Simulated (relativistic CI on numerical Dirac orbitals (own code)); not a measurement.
**Forbidden lines of Hs¹⁰⁷⁺**

Computed by Dirac equation for one electron, model QED (radiative potential, 1s self-energy scaled to tabulated hydrogen-like ionisation energies) (own radial code, finite nucleus).

Configurations in the expansion: 1s, 2s, 2p, 3s, 3p, 3d, 4s, 4p, 4d, 4f, 5s, 5p, 5d, 5f, 5g, 6s, 6p, 6d. Levels of other configurations are missing.

| λ vac (nm) | Lower | Upper | Type | A (s⁻¹) | log gf |
| --- | --- | --- | --- | --- | --- |
| 0.00651 | 1s 2S_1/2 [1] | 6d 2D_5/2 [30] | E2 | 9.72e+13 | -3.43 |
| 0.00651 | 1s 2S_1/2 [1] | 6d 2D_3/2 [28] | E2 | 1.35e+14 | -3.46 |
| 0.00653 | 1s 2S_1/2 [1] | 6s 2S_1/2 [27] | M1 | 6.69e+13 | -4.07 |
| 0.00658 | 1s 2S_1/2 [1] | 5d 2D_5/2 [22] | E2 | 1.59e+14 | -3.21 |
| 0.00659 | 1s 2S_1/2 [1] | 5d 2D_3/2 [19] | E2 | 2.24e+14 | -3.23 |
| 0.00661 | 1s 2S_1/2 [1] | 5s 2S_1/2 [18] | M1 | 1.16e+14 | -3.82 |
| 0.00671 | 1s 2S_1/2 [1] | 4d 2D_5/2 [15] | E2 | 2.77e+14 | -2.95 |
| 0.00672 | 1s 2S_1/2 [1] | 4d 2D_3/2 [12] | E2 | 3.97e+14 | -2.97 |
| 0.00677 | 1s 2S_1/2 [1] | 4s 2S_1/2 [11] | M1 | 2.24e+14 | -3.51 |
| 0.00701 | 1s 2S_1/2 [1] | 3d 2D_5/2 [9] | E2 | 4.81e+14 | -2.67 |
| 0.00703 | 1s 2S_1/2 [1] | 3d 2D_3/2 [7] | E2 | 7.12e+14 | -2.68 |
| 0.00715 | 1s 2S_1/2 [1] | 3s 2S_1/2 [6] | M1 | 5.04e+14 | -3.11 |
| 0.00864 | 1s 2S_1/2 [1] | 2s 2S_1/2 [3] | M1 | 1.25e+15 | -2.55 |
| 0.02746 | 2p 2P°_1/2 [2] | 5f 2F°_5/2 [21] | E2 | 4.77e+13 | -2.49 |
| 0.02987 | 2p 2P°_1/2 [2] | 4f 2F°_5/2 [14] | E2 | 6.60e+13 | -2.28 |
| 0.03553 | 2p 2P°_3/2 [4] | 5f 2F°_7/2 [24] | E2 | 5.72e+13 | -2.06 |
| 0.03707 | 2s 2S_1/2 [3] | 3d 2D_5/2 [9] | E2 | 1.93e+14 | -1.62 |
| 0.03960 | 2p 2P°_3/2 [4] | 4f 2F°_7/2 [16] | E2 | 8.44e+13 | -1.80 |
| 0.10161 | 3d 2D_3/2 [7] | 5g 2G_7/2 [23] | E2 | 1.63e+13 | -1.69 |
| 0.10726 | 3d 2D_5/2 [9] | 5g 2G_9/2 [25] | E2 | 1.73e+13 | -1.53 |

Terms are leading LS components. Brackets give the number of a level in order of energy, since labels repeat. The list gives strong lines, with weight on those to low levels. Levels whose partners in the same complex of configurations lie outside the list can be far off, and so can their lines. Rates are taken at the computed energies, electric ones in the length gauge.

A run of the calculation behind this took 2.3 s of wall time on one thread (processor not recorded).
